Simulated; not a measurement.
C$_{5}$H$_{6}$, charge +1, doublet (typed; the unrestricted solution is spin-contaminated), at a GFN2-xTB geometry (a state made from the parent by changing its charge; the spin is typed, not shown lowest). Base run: HF/STO-3G.

The input:
Input:
```yaml
crystal:
  periodic: [false, false, false]
  atoms:
    - {symbol: C, position_ang: [-0.98790887, 0.71868394, -0.17988334]}
    - {symbol: C, position_ang: [0.34059255, 1.13588000, -0.13658648]}
    - {symbol: C, position_ang: [1.21963298, -0.02978501, 0.09899907]}
    - {symbol: C, position_ang: [0.25863393, -1.15051388, 0.18522641]}
    - {symbol: C, position_ang: [-1.03765990, -0.66921693, 0.01546550]}
    - {symbol: H, position_ang: [-1.84043208, 1.35716711, -0.33774019]}
    - {symbol: H, position_ang: [0.69208927, 2.14820718, -0.25459189]}
    - {symbol: H, position_ang: [1.82671568, 0.07629131, 1.00725328]}
    - {symbol: H, position_ang: [1.95930614, -0.16875085, -0.69993736]}
    - {symbol: H, position_ang: [0.53700300, -2.17822320, 0.35435878]}
    - {symbol: H, position_ang: [-1.93442621, -1.26498019, 0.03133043]}
basis:
  gaussian:
    orbitals: STO-3G
hamiltonian:
  xc: hf
total_charge: 1
magnetization: {spin_polarized: true, initial_magnetization: 1}
```

The base run was repeated with changes; each row names its change, and settings that it needs were set with it.

```json
[
 {"change": "base", "ΔE vs base (eV)": "0.00"},
 {"change": "symmetry_tolerance_ang = 0.01", "ΔE vs base (eV)": "0.00"},
 {"change": "occupation = up:A1:9 A2:1 B1:2 B2:6 down:A1:9 B1:2 B2:6", "ΔE vs base (eV)": "0.00"},
 {"change": "occupation = up:A1:9 A2:2 B1:1 B2:6 down:A1:9 B1:2 B2:6", "ΔE vs base (eV)": "12.09"},
 {"change": "occupation = up:A1:8 A2:2 B1:2 B2:6 down:A1:9 B1:2 B2:6", "ΔE vs base (eV)": "12.71"},
 {"change": "occupation = up:A1:9 A2:2 B1:2 B2:5 down:A1:9 B1:2 B2:6", "ΔE vs base (eV)": "13.84"},
 {"change": "occupation = up:A1:9 A2:1 B1:3 B2:5 down:A1:9 B1:2 B2:6", "ΔE vs base (eV)": "8.06"}
]
```
